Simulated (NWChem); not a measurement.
Molecule: C₂H₅BClN; SMILES of its parts ClB.CC#N

```xyz
10

B      1.0701     1.0043     0.0072
H      1.7941     1.0559    -0.9710
H      1.6670     1.0989     1.0647
Cl    -0.3871     2.1408    -0.1078
C     -0.5461    -2.8159    -0.0001
C      0.0357    -1.4926    -0.0034
N      0.4906    -0.4372     0.0022
H     -1.6301    -2.7389    -0.1699
H     -0.3678    -3.3023     0.9699
H     -0.1002    -3.4255    -0.7992
```
Atoms are numbered in this order, from 1.

All runs: NWChem. Pople sets run with spherical d functions. Geometry: optimised at PBE0/def2-SVP. Atomic charges in e: unrestrained fits to the electrostatic potential beside Mulliken populations; buried atoms are poorly determined by the fit.

Q: What does the run give for Hartree-Fock/6-31G*? Quantities: ESP B1; Mulliken B1; ESP Cl4; Mulliken Cl4; ESP C5; Mulliken C5; ESP C6; Mulliken C6; ESP N7; Mulliken N7; relative RMS misfit of the potential (%).

A: 
```yaml
ESP B1: 0.47
Mulliken B1: 0.19
ESP Cl4: -0.42
Mulliken Cl4: -0.36
ESP C5: -0.17
Mulliken C5: -0.56
ESP C6: 0.37
Mulliken C6: 0.45
ESP N7: -0.21
Mulliken N7: -0.36
relative RMS misfit of the potential (%): 12
```
